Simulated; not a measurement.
`C[O][Mo](=[O])([OH])([OH])[F]` at its PBE0-D4/def2-TZVP geometry, where that method's forces vanish. Total charge 0; spin multiplicity 1. Mo takes the def2 core potential.

| atom | x (Å) | y (Å) | z (Å) |
| --- | --- | --- | --- |
| C1 | -1.6116 | 0.8507 | -1.0821 |
| O2 | -0.6929 | 0.9644 | -0.0339 |
| Mo3 | 0.5222 | -0.1181 | 0.8211 |
| O4 | 0.3309 | 0.2061 | 2.4357 |
| O5 | 1.6775 | -1.6254 | 0.6539 |
| O6 | 2.0423 | 0.8312 | 0.2999 |
| F7 | -0.7416 | -1.4894 | 0.4432 |
| H8 | -2.0397 | -0.1575 | -1.0753 |
| H9 | -2.4041 | 1.5874 | -0.9376 |
| H10 | -1.1183 | 1.0291 | -2.0421 |
| H11 | 1.2152 | -2.4641 | 0.5640 |
| H12 | 2.8200 | 0.3856 | -0.0468 |

Question: For each bond, give half the difference of the two atoms' forces along it (eV/Å; positive pushes the atoms apart) under PBE-D4, r2SCAN-D4, B3LYP-D4, ωB97M-V in def2-TZVPP. (Estimate.)

Answer: Computed: 
```csv
bond,length (Å),PBE-D4,r2SCAN-D4,B3LYP-D4,ωB97M-V
C1–O2,1.398,-0.04,0.10,0.19,0.46
C1–H8,1.095,0.13,-0.04,-0.08,-0.14
C1–H9,1.092,0.09,-0.05,-0.11,-0.13
C1–H10,1.094,0.10,-0.05,-0.09,-0.13
O2–Mo3,1.838,0.25,0.13,0.08,-0.15
Mo3–O4,1.658,1.26,0.74,0.47,-0.51
Mo3–O5,1.906,-0.01,-0.04,0.13,0.14
Mo3–O6,1.866,0.18,0.16,0.20,0.11
Mo3–F7,1.903,0.08,-0.09,0.12,0.05
O5–H11,0.962,0.33,-0.02,-0.08,-0.06
O6–H12,0.961,0.25,-0.05,-0.09,-0.05
```

B3LYP here is the variant with VWN-RPA as its local correlation; programs differ in this.

Wall times of runs on this molecule (12 atoms): PBE-D4/def2-TZVPP single point, 4.3 s; PBE0-D4/def2-TZVPP single point, 5.5 s; B3LYP-D4/def2-TZVPP single point, 8 s; B97M-V/def2-TZVPP single point, 13 s; PBE0-D4/def2-TZVP relaxation, 2.1 min; PBE0-D4/def2-TZVP vibrational analysis, 5.1 min. They ran on 4 threads of virtual AMD Turin. The hosts were shared, so the times are rough. The program was a development build.
